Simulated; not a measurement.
All-electron atom: the oxygen ion O3+ in [He] 2s2 2p1. Method: scalar-relativistic Kohn-Sham, r2SCAN, spin-unpolarised, spherical densities, finite nucleus; meta-GGA in the generalised Kohn-Sham scheme; Fermi nuclear charge, rms radius 2.6991 fm; computed with a radial shooting solver on a logarithmic mesh with Libxc functionals.

Normalised radial functions P(r) = r R(r), r in bohr:

r             1s       2s
0.006908  0.2840   0.0767
0.008437  0.3426   0.0925
0.01031   0.4121   0.1112
0.01259   0.4940   0.1333
0.01537   0.5900   0.1591
0.01878   0.7010   0.1888
0.02293   0.8281   0.2228
0.02801   0.9710   0.2608
0.03421   1.1285   0.3022
0.04179   1.2975   0.3460
0.05104   1.4724   0.3900
0.06234   1.6444   0.4311
0.07614   1.8012   0.4645
0.09226   1.9231   0.4835
0.1127    2.0026   0.4820
0.1376    2.0157   0.4499
0.1681    1.9471   0.3779
0.2053    1.7896   0.2584
0.2508    1.5488   0.0885
0.3063    1.2463  -0.1277
0.3741    0.9181  -0.3792
0.457     0.6081  -0.6383
0.5582    0.3554  -0.8651
0.6817    0.1810  -1.0169
0.8327    0.0769  -1.0597
1.009     0.0275  -0.9857
1.232     0.0073  -0.8070
1.505     0.0014  -0.5729
1.838     0.0002  -0.3447
2.245     0.0000  -0.1703
2.743     0.0000  -0.0665
3.35      0.0000  -0.0197

1s: eigenvalue -592.50 eV, 0 radial nodes, <r> = 0.199 bohr, 90 % of the charge inside 0.355 bohr. 2s: eigenvalue -80.503 eV, 1 radial node at r = 0.274 bohr, <r> = 0.978 bohr, 90 % of the charge inside 1.52 bohr.

Time and hardware: the calculation behind this took 0.05 s (wall time) on one thread (processor not recorded).
